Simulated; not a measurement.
Cost and result up the ladder for InCl2(CN) (InCNCl2) (5 atoms). The state is a singlet with charge 0. Geometry: PBE0-D4/def2-SVP.

```xyz
5

In    0.030   -0.560    0.207
Cl   -1.483   -1.321    1.786
Cl    1.666   -2.018   -0.542
C    -0.078    1.406   -0.526
N    -0.135    2.494   -0.924
```

The program on 4 threads of Arm Neoverse V2 on a shared host. Times are rough, and most runs start from the orbitals of an earlier one. r2SCAN0-D4/def2-TZVP serves as the yardstick here, not as an exact answer. Differences are given only for rows in sets of like size (and for xTB, whose basis is part of the method), since another set adds its own error. Binding counts from free atoms at the same level (In doublet, Cl doublet, C triplet, N quartet; other spins of the atoms weren't run), without zero-point energy or a counterpoise term.

In the def2 sets In takes a core potential, while STO-3G treats all electrons; there is no spin–orbit coupling. LC-ωPBE has ω = 0.4 bohr⁻¹. Correlated methods freeze 16 core orbitals; core or outer-core shells of In are correlated, in sets that lack core-valence functions.

Correlated methods converge slowly with the basis.

| level | functions | wall time | binding energy per atom (eV) | difference from r2SCAN0-D4/def2-TZVP (eV) |
| --- | --- | --- | --- | --- |
| HF/STO-3G | 55 | 0.3 s | 3.25 | – |
| PBE-D4/def2-SVP | 90 | 0.75 s | 3.82 | – |
| LDA (SPW92)/def2-TZVP | 186 | 0.95 s | 4.29 | 0.76 |
| PBE-D4/def2-TZVP | 186 | 1.6 s | 3.82 | 0.29 |
| LC-ωPBE/def2-TZVP | 186 | 2.2 s | 3.66 | 0.13 |
| MP2/def2-TZVP | 186 | 2.2 s | 3.73 | 0.20 |
| PBE0-D4/def2-TZVP (with forces) | 186 | 3.7 s | 3.67 | 0.15 |
| r2SCAN-D4/def2-TZVP | 186 | 3.8 s | 3.66 | 0.13 |
| RPA@PBE/def2-TZVP | 186 | 4 s | 3.29 | -0.24 |
| r2SCAN0-D4/def2-TZVP | 186 | 4.4 s | 3.53 | 0.00 |
| PBE-QIDH/def2-TZVP | 186 | 4.4 s | 3.65 | 0.12 |
| r2SCANh-D4/def2-TZVP | 186 | 4.6 s | 3.61 | 0.08 |
| r2SCAN-D4/def2-TZVPD | 222 | 5.5 s | 3.66 | 0.13 |
| CCSD(T)/def2-TZVPP | 196 | 80 s | 3.54 | 0.01 |
